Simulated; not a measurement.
One composition, many first guesses: C2H6AlN. Multiplicity 1 throughout.

Level of theory: B3LYP (VWN5)/def2-TZVP, restricted as run.

```
                   start                                                                                              first stationary point                                                                      final structure  point group  ΔE (kcal/mol)
-  ---------------------  ------------------------------------------------------------------------------------------------------------------  -----------------------------------------------------------------------------------  -----------  -------------
A  [H]/N=[CH]\[AlH][CH3]                                                                                                             minimum                                                                           same bonds           Cs           20.9
B    N[C@@H]1[CH2][AlH]1                                                                                                             minimum              formed N–Al (bonds: 2 Al–C, 1 Al–H, 1 Al–N, 1 C–C, 3 C–H, 1 C–N, 2 H–N)           C1           41.1
C        [CH]C[NH][AlH2]                                                                                                             minimum                                                                        C=C[NH][AlH2]           Cs            0.0
D            NC[C][AlH2]                                                                                                             minimum  N[CH][CH][AlH2]; against E: cis isomer about C=C, Al–C–C–N torsions 4° against 178°           C1           19.0
E        N/C=[CH]/[AlH2]  first-order saddle (Cs; mode on H; against the end: another conformation, H–C–N–H torsions 0/180° against 15/171°)                                                                           same bonds           C1           17.2
F        N[C][CH2][AlH2]                                                                                                             minimum                                                                    [CH2][C](N)[AlH2]           C1           24.4
G    [H]/N=C\[CH2][AlH2]                                                                                                             minimum                                                                           same bonds           C1           23.7
```

A symmetric start tends to keep its symmetry and may stop on a saddle point; such points were followed down their imaginary modes. ΔE is the electronic energy of the final structure above the lowest one found. Bonds are judged by distance (1.2 times the sum of covalent radii, 1.32 for bridging hydrogen, 1.5 where pieces are held stiffly; atoms across a flat four-ring of two O, N, S or halogen bridges, and doubly bridged s-block atoms, are not joined). These are local relaxations, not a global search. Each isomer stands in the conformation that its start led to.
A, D, E, F, G: The multiplicity was held at 1; other spin states were not compared, and one may lie lower.
